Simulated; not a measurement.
Species: the platinum ion Pt3+. Configuration: [Kr] 4d10 4f14 5s1.5 5p6 5d7 6s0.5 (fractional occupations, a model configuration). Calculated with a radial shooting solver on a logarithmic mesh with Libxc functionals: Dirac Kohn-Sham, LDA (Slater exchange, Perdew-Wang correlation), spin-unpolarised, spherical densities, point nucleus; open shells are shared between the two j in proportion to 2j + 1.

Radial electron density D(r) = 4 pi r^2 rho(r):

r (bohr)  D(r) (e/bohr)
0.000747          6.474
0.001004          10.12
0.00135           15.59
0.001815          23.58
0.002441          34.77
0.003281          49.60
0.004412          67.65
0.005931          86.96
0.007975          103.5
0.01072           112.1
0.01441           109.8
0.01938           101.6
0.02606           101.5
0.03503           119.7
0.0471            141.9
0.06332           138.1
0.08514           115.9
0.1145            121.1
0.1539            133.6
0.2069            97.86
0.2782            73.04
0.374             86.33
0.5028            66.01
0.676             32.45
0.9089            20.57
1.222             13.77
1.643             6.396
2.209             2.084
2.97             0.4376
3.993           0.04479
5.368          0.001593

D(r) has 4 maxima, at r = 0.0116, 0.0527, 0.147, 0.383 bohr, and minima at 0.0227, 0.0945, 0.272 bohr, inside which lie 2.03, 11.07, 30.03 electrons.

Timing: the run behind this needed 0.18 s on one thread (processor not recorded).
